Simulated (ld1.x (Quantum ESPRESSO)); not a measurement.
**einsteinium (Es): RRKJ pseudisation with PBE, fully relativistic reference atom.**

Input for ld1.x (Quantum ESPRESSO) 7.5:

```
&input
   title='Es', zed=99., rel=2, dft='PBE', iswitch=3,
   config='[Rn] 5f10 6d0 7s0 7p0', rel_dist='average',
   nld=7, rlderiv=3.00, eminld=-6.0, emaxld=5.0, deld=0.02
 /
 &inputp
   pseudotype=2, tm=.false., lloc=2,
   nlcc=.true.,
   file_pseudopw='Es.UPF', file_wfcaegen='ae.wfc', file_wfcncgen='nc.wfc', file_beta='beta', file_chi='chi'
 /
4
7S  1  0   0.00   0.00  2.15  2.15  0.0
6P  2  1   6.00   0.00  1.60  1.60  0.0
5F  4  3  10.00   0.00  1.30  1.30  0.0
6D  3  2   0.00   0.00  2.75  2.75  0.0
 &test
   configts(1)='5f10 6p6 6d0 7s0 7p0'
 /
```

Command:

```bash
ld1.x < Es.in > Es.out
```

Resulting log (shortened: banner, matrices, multipoles, cross overlaps and the repeated all-electron block are left out):

```
[... start of the log left out ...]
     --------------------- Generating NC pseudopotential ---------------------

      Generating local pot.: lloc=2, j= 1.50, matching radius rcloc =   2.7500

      Generating local pot.: lloc=2, j= 2.50, matching radius rcloc =   2.7500

      Computing core charge for nlcc:

       r > 0.85 : true rho core
       r < 0.85 : rho core = a sin(br)/r    a=  47.67  b=   2.99

      Integrated core pseudo-charge :  20.46

     Fully relativistic calculation: |psi|^2

     Wfc 7S LC norm =  0.99992351 SC norm =  0.00007318 missing  0.00000331

     Wfc 6P LC norm =  0.99967641 SC norm =  0.00032354 missing  0.00000005

     Wfc 6P LC norm =  0.99976697 SC norm =  0.00023254 missing  0.00000049

     Wfc 5F LC norm =  0.99948244 SC norm =  0.00051756 missing  0.00000001

     Wfc 5F LC norm =  0.99950747 SC norm =  0.00049231 missing  0.00000021
     Message from routine compute phi:
     negative determinant

      ld=   0.967766 f2ae -1.123484 faenor  0.147490
           0        1298        1297   99.971000593373006

 %%%%%%%%%%%%%%%%%%%%%%%%%%%%%%%%%%%%%%%%%%%%%%%%%%%%%%%%%%%%%%%%%%%%%%%%%%%%%%
     Error in routine compute_chi (1):
     n is too large
 %%%%%%%%%%%%%%%%%%%%%%%%%%%%%%%%%%%%%%%%%%%%%%%%%%%%%%%%%%%%%%%%%%%%%%%%%%%%%%

     stopping ...
```

The run stopped because the Bessel-function wave could not be built (negative determinant in compute_phi), and the routine for χ then failed on it.

The run took about 0.33 s on one core of a shared server CPU.
